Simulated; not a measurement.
A geometry optimisation was started from the structure below. SbCl5 (intended: SMILES [Cl][Sb]([Cl])([Cl])([Cl])[Cl]), positions of Sb1 and Cl4 exchanged.

```xyz
6

Sb    -0.9842     1.0220    -1.9214
Cl     1.9829    -0.3601    -1.2080
Cl     0.9834    -1.0205     1.9258
Cl     0.0001     0.0018     0.0010
Cl    -1.6836    -1.6393    -0.0093
Cl    -0.2986     1.9960     1.2118
```
Charge 0, spin multiplicity 1.

Describe the outcome of relaxing it with B3LYP (VWN5)/def2-TZVP with def2 ECPs, restricted.

After 40 energy evaluations the energy has fallen by 985.8 kJ/mol and it ends as a complex of Cl3Sb + Cl2 (closest contact Cl2···Cl4 3.4 Å), SMILES ClCl.[Cl][Sb]([Cl])[Cl]. Against the start: No longer counted as bonds: Sb1–Cl4 (2.39 → 5.02 Å), Cl2–Cl4 (2.35 → 3.41 Å), Cl4–Cl5 (2.35 → 5.00 Å), Cl4–Cl6 (2.35 → 4.93 Å). Newly counted as bonds: Sb1–Cl2 (3.35 → 2.37 Å), Sb1–Cl5 (3.35 → 2.36 Å), Sb1–Cl6 (3.35 → 2.36 Å). The end point (C1): very flat minimum (lowest mode 2 cm⁻¹; its symmetry is not resolved).

Final geometry:
```xyz
6

Sb    -0.9517     0.8476    -2.1974
Cl     1.1031    -0.0964    -1.4830
Cl     1.9237    -1.4990     3.6934
Cl     1.5129    -0.9426     1.7969
Cl    -2.4036    -0.7857    -1.3053
Cl    -1.1844     2.4761    -0.5047
```

Another start of this set ends 37.73 kJ/mol lower at this level (the intended structure, SMILES [Cl][Sb]([Cl])([Cl])([Cl])[Cl]; D3h). Distances between the pieces and their soft modes are only loosely converged. Bonds are judged by distance (1.2 times the sum of covalent radii, 1.32 for bridging hydrogen, 1.5 where pieces are held stiffly; atoms across a flat four-ring of two O, N, S or halogen bridges, and doubly bridged s-block atoms, are not joined).
